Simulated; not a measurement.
Reactions of C$_{2}$H$_{7}$BO$_{2}$, SMILES `BC(O)OC`.

Isolated molecules relaxed with PBE0-D4/def2-TZVP; ΔE leaves out vibrations. CCSD(T)/CBS adds triple-zeta CCSD(T) − MP2 to the extrapolated MP2 energy (def2 sets, frozen cores). This one scheme is used for every species. Functionals use def2-TZVPP. def2 core potentials past Kr. For Se, Sn, Te outer-core shells are correlated without core-valence functions, which leaves a few kJ/mol of doubt a bond. Scalar relativity is left out up to krypton. Each species was taken in one conformer, which may not be the lowest. Close contacts that the SMILES don't draw, and that count in the energies: O···B 1.65 Å in `BC(O)OC`; O···B 1.66 Å in `BC(O)O`; B···O 1.72 Å in `BOC(B)O`.

```json
{"reaction": "`BC(O)OC` + NH₃ → `COC(N)O` + BH₃", "CCSD(T)/CBS(def2) (kcal/mol)": "7.7"}
{"reaction": "`BC(O)OC` + `OCCO` → `BOCCO` + `COCO`", "CCSD(T)/CBS(def2) (kcal/mol)": "-35.0"}
{"reaction": "`BC(O)OC` + `C[O][SnH2][SH]` → `C[O][SnH2][S]C` + `BC(O)O`", "CCSD(T)/CBS(def2) (kcal/mol)": "?"}
{"reaction": "`BC(O)OC` + `N[SiH2][TeH]` → `B[Te][SiH2]N` + `COCO`", "CCSD(T)/CBS(def2) (kcal/mol)": "-19.3"}
{"reaction": "`BC(O)OC` + `O=C[SeH]` → `B[Se]C=O` + `COCO`", "CCSD(T)/CBS(def2) (kcal/mol)": "?"}
{"reaction": "`BC(O)OC` + `C[Si](F)([SiH3])S` → `B[Si](C)(F)[SiH3]` + `COC(O)S`", "CCSD(T)/CBS(def2) (kcal/mol)": "33.6"}
{"reaction": "`BC(O)OC` + `[OH][Al]([OH])[F]` → `B[O][Al]([OH])[F]` + `COCO`", "CCSD(T)/CBS(def2) (kcal/mol)": "-34.3"}
{"reaction": "`BC(O)OC` + `BO` → `BOC(B)O` + CH₃OH", "CCSD(T)/CBS(def2) (kcal/mol)": "?"}
{"reaction": "`BC(O)OC` + `N[SiH]([SiH3])S` → `BN[SiH]([SiH3])S` + `COCO`", "CCSD(T)/CBS(def2) (kcal/mol)": "-36.0"}
{"reaction": "`BC(O)OC` + `N[SiH](N)O` → `CO[SiH](N)N` + `BC(O)O`", "CCSD(T)/CBS(def2) (kcal/mol)": "4.5"}
```

(1) Fill in the missing values. (Best estimate.)

Largest T1 diagnostic: 0.016, for `B[Se]C=O`.

Answers

(1) Computed: `BC(O)OC` + `C[O][SnH2][SH]` → `C[O][SnH2][S]C` + `BC(O)O`: -6.1 kcal/mol; `BC(O)OC` + `O=C[SeH]` → `B[Se]C=O` + `COCO`: -24.2 kcal/mol; `BC(O)OC` + `BO` → `BOC(B)O` + CH₃OH: +9.6 kcal/mol.

Wall times of runs on species here (4 to 13 atoms): PBE0-D4/def2-TZVPP single point (26 runs), 0.45 to 15 s each on 2 to 4 threads, plus one NVIDIA H100 GPU for 2 of the runs; PBE0-D4/def2-TZVP relaxation (26 runs), 2 to 94 s each on 2 to 4 threads, plus one NVIDIA H100 GPU for 3 of the runs; CCSD(T)/def2-TZVPP single point (26 runs), 0.85 s to 3.9 min each on 2 to 4 threads, plus one NVIDIA H100 GPU for 5 of the runs; PBE0-D4/def2-TZVP vibrational analysis (15 runs), 3.5 s to 2.7 min each on 2 to 4 threads. They ran on various AMD EPYC, Arm Neoverse and Intel Xeon processors (where recorded). Some hosts and some GPUs were shared with other jobs. The program was a development build.
